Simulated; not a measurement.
Values are calculated unless marked as measured or tabulated.
The nuclear charge of neutral americium is varied continuously with 95 electrons held in [Rn] 5f7 7s2. Level of theory: Dirac Kohn-Sham, BLYP, spin-unpolarised, spherical densities, point nucleus; open shells are shared between the two j in proportion to 2j + 1 (a radial shooting solver on a logarithmic mesh with Libxc functionals). By the Hellmann-Feynman theorem dE/dZ = E(electron-nucleus)/Z, the electronic potential at the nucleus.

\begin{tabular}{lrrrrr}
Z & E (hartree) & E(electron-nucleus)/Z (hartree) & HOMO & e(HOMO) (eV) & <r> HOMO (bohr) \\ \hline
95 & -30522.2848 & -837.121 & 5f7/2 & -1.724 & 1.413 \\
95.2 & -30690.0351 & -840.383 & 5f7/2 & -3.784 & 1.367 \\
95.4 & -30858.4385 & -843.653 & 5f7/2 & -6.013 & 1.329 \\
95.6 & -31027.4968 & -846.931 & 7s1/2 & -7.585 & 3.680 \\
95.8 & -31197.2116 & -850.219 & 7s1/2 & -8.984 & 3.575 \\
96 & -31367.5852 & -853.518 & 7s1/2 & -10.442 & 3.479 \\
\end{tabular}

 No converged solution with all levels bound was reached at Z = 94.8.

Timing: 7 timed runs behind this (1 unconverged or failed) lasted 0.22 to 0.69 s of wall time each (median 0.25 s), on one thread (processor not recorded).
